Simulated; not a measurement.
These are the eigenvalues of the occupied orbitals of an atom or ion with whole-number occupations (hartree). Calculated with a radial shooting solver on a logarithmic mesh with Libxc functionals: Dirac Kohn-Sham, revPBE, spin-unpolarised, spherical densities, finite nucleus; Fermi nuclear charge, rms radius of each element as measured or else 0.836 A^(1/3) + 0.57 fm.

orbital  eigenvalue
1s1/2     -5093.061
2s1/2     -978.7292
2p1/2     -947.5603
2p3/2     -743.6483
3s1/2     -252.6762
3p1/2     -238.1165
3p3/2     -190.2358
3d3/2     -167.2571
3d5/2     -157.9848
4s1/2     -66.98805
4p1/2     -60.21103
4p3/2     -47.27392
4d3/2     -36.54746
4d5/2     -34.23729
4f5/2     -20.10440
4f7/2     -19.46695
5s1/2     -15.27828
5p1/2     -12.49277
5p3/2      -9.17804
5d3/2      -5.09431
5d5/2      -4.60287
6s1/2      -2.11150
6p1/2      -1.29025
6p3/2      -0.78708
5f5/2      -0.19303
7s1/2      -0.14481
5f7/2      -0.12788

Which element is it, and in what charge state? The configuration may be excited. Open shells, if any, fill j = l - 1/2 first.

Answer. Z = 99, einsteinium, charge 0: Es in [Rn] 5f11 7s2. The list shows which subshells hold electrons but not how many an open one holds; the 1s level, -5093.1 hartree, gives Z - s = 100.9 by -(Z - s)^2/2, which with screening and relativity narrows Z to a few neighbours, and the depths of the outer levels then fix element, charge and occupations together.

Time and hardware: the run behind this took 0.22 s of wall time on one thread (processor not recorded).
